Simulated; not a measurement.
Values are calculated unless marked as measured or tabulated.
Th, configuration [Rn] 6d1.5 7s2 7p0.5 (fractional occupations, a model configuration). Code: a radial shooting solver on a logarithmic mesh with Libxc functionals. Model: scalar-relativistic Kohn-Sham, SCAN, spin-polarised, spherical densities, finite nucleus; open shells are filled with parallel spins first (spin-orbit coupling, left out, can overturn this in heavy ions); meta-GGA in the generalised Kohn-Sham scheme; Fermi nuclear charge, rms radius 5.7848 fm.

Radial electron density D(r) = 4 pi r^2 rho(r):

```
   r/bohr * D(r) (the largest magnitude, 174, reaches the edge; | marks zero)
 0.001078 |      *
 0.001497 |         *
 0.002095 |               *
 0.002908 |                     *
 0.004037 |                            *
 0.005604 |                                   *
  0.00778 |                                       *
   0.0108 |                                       *
  0.01499 |                                    *
  0.02098 |                                    *
  0.02912 |                                             *
  0.04043 |                                                      *
  0.05612 |                                                  *
  0.07791 |                                           *
   0.1082 |                                                  *
   0.1501 |                                              *
   0.2101 |                               *
   0.2916 |                                     *
   0.4049 |                          *
    0.562 |            *
   0.7802 |         *
    1.083 |    *
    1.503 |  *
    2.104 | *
    2.921 |*
    4.054 *
    5.628 *
    7.813 *
    10.85 *
    15.06 *
```

D(r) has 4 maxima, at r = 0.00898, 0.0438, 0.122, 0.304 bohr, and minima at 0.0179, 0.0773, 0.215 bohr, inside which lie 1.85, 10.88, 30.00 electrons.

The calculation behind this took 0.64 s of wall time on one thread (processor not recorded).
